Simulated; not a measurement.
Reactions of `[SiH3]O[CH2][ZnH]`.

Gas-phase electronic energies from the program, PBE0-D4/def2-TZVP geometries. CCSD(T)/CBS adds triple-zeta CCSD(T) − MP2 to the extrapolated MP2 energy (def2 sets, frozen cores). This one scheme is used for every species. DFT in def2-TZVPP. For As outer-core shells are correlated without core-valence functions, which leaves a few kJ/mol of doubt a bond. Scalar relativity is left out up to krypton. One conformer a species, not always the lowest.

```
                                                         reaction  CCSD(T)/CBS(def2) (kJ/mol)
`[SiH3]O[CH2][ZnH]` + `COB(C)O` → `COB(C)O[SiH3]` + `O[CH2][ZnH]`                           8
`[SiH3]O[CH2][ZnH]` + `C[AsH]C` → `C[AsH]C[SiH3]` + `O[CH2][ZnH]`                          95
         `[SiH3]O[CH2][ZnH]` + `NCF` → `FC[NH][ZnH]` + `CO[SiH3]`                         -56
         `[SiH3]O[CH2][ZnH]` + CH₃OH → `CO[CH2][ZnH]` + `O[SiH3]`                           ?
```

Q: Fill in the missing values. (Best estimate.)

A: Computed: `[SiH3]O[CH2][ZnH]` + CH₃OH → `CO[CH2][ZnH]` + `O[SiH3]`: -17.3 kJ/mol.

Largest T1 diagnostic: 0.015, for `FC[NH][ZnH]`.

Wall times of runs on species here: PBE0-D4/def2-TZVP vibrational analysis (10 runs), 22 s to 3.7 min each. They ran on 2 to 4 threads of various AMD EPYC and Arm Neoverse processors (where recorded). Some shared hosts; development build.
